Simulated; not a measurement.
Consider the redistribution: `NPB[SiH3]` + `C=[C](O)[AlH2]` → `C=C(O)B[SiH3]` + `N[PH][AlH2]`.

Calculated with an electronic-structure code (gas phase, PBE0-D4/def2-TZVP geometries, no zero-point term in ΔE). CCSD(T)/CBS is the MP2 limit (def2-TZVPP, def2-QZVPP) plus CCSD(T) − MP2 in def2-TZVPP, frozen cores. Functionals use def2-TZVPP. Each species was taken in one conformer, which may not be the lowest.

`NPB[SiH3]`:

```xyz
11

N     2.577   -0.041    0.306
P     1.034    0.519   -0.039
B    -0.254   -0.674   -0.423
Si   -2.136   -0.001   -0.313
H     2.741   -0.536    1.167
H     3.349    0.548    0.043
H     0.605    1.430    0.951
H     0.036   -1.734   -0.889
H    -2.844   -0.089   -1.621
H    -2.897   -0.835    0.663
H    -2.212    1.413    0.154
```

`C=[C](O)[AlH2]`:

```xyz
9

C    -0.460   -0.771    1.165
C     0.342   -0.114    0.317
O     1.673   -0.022    0.626
Al   -0.484    0.644   -1.278
H    -0.090   -1.227    2.080
H    -1.517   -0.861    0.948
H     2.129    0.470   -0.059
H     0.446    1.430   -2.303
H    -2.039    0.452   -1.495
```

`C=C(O)B[SiH3]`:

Cartesian coordinates in Å:
```
C 1.903 -1.321 -0.113
C 1.046 -0.288 -0.010
O 1.563 0.963 0.156
B -0.465 -0.549 -0.080
Si -1.857 0.905 0.064
H 1.514 -2.320 -0.245
H 2.979 -1.183 -0.067
H 0.837 1.593 0.214
H -0.820 -1.681 -0.229
H -1.254 2.263 0.245
H -2.751 0.662 1.230
H -2.695 0.955 -1.166
```

`N[PH][AlH2]`:

```xyz
8

N     1.400   -0.655   -0.474
P     0.704    0.486    0.593
Al   -1.469    0.783   -0.149
H     2.400   -0.748   -0.385
H     0.962   -1.553   -0.601
H     0.371   -0.225    1.790
H    -2.472    1.486    0.861
H    -1.897    0.427   -1.636
```

| species | r2SCAN energy (Eh) |
| --- | --- |
| `NPB[SiH3]` | -714.58261 |
| `C=[C](O)[AlH2]` | -396.78198 |
| `C=C(O)B[SiH3]` | -469.88430 |
| `N[PH][AlH2]` | -641.48334 |

Task: Work out ΔE.

Result: ΔE = (-469.88430) + (-641.48334) − (-714.58261) − (-396.78198) = -0.00305 Eh = -8.0 kJ/mol. CCSD(T)/CBS gives -12.1 kJ/mol.

Largest T1 diagnostic among the species: 0.017.

In def2-TZVPP, CCSD(T) changes the Hartree–Fock value by +14.9 kJ/mol (the triples alone add +2.8 kJ/mol) and MP2 changes it by +19.1 kJ/mol.

Wall-clock times of runs on species here (8 to 12 atoms): PBE0-D4/def2-TZVPP single point (4 runs), 2.4 to 4.6 s each on 2 to 4 threads; MP2/def2-QZVPP single point (4 runs), 11 to 35 s each on 2 to 4 threads; PBE0-D4/def2-TZVP relaxation (4 runs), 22 to 91 s each on 2 to 4 threads; CCSD(T)/def2-TZVPP single point (4 runs), 30 s to 9.9 min each on 2 to 4 threads; PBE0-D4/def2-TZVP vibrational analysis (3 runs), 60 s to 3.4 min each on 2 threads. They ran on Arm Neoverse V1 or Arm Neoverse V2. The hosts were shared, so the times are rough. The program was a development build.
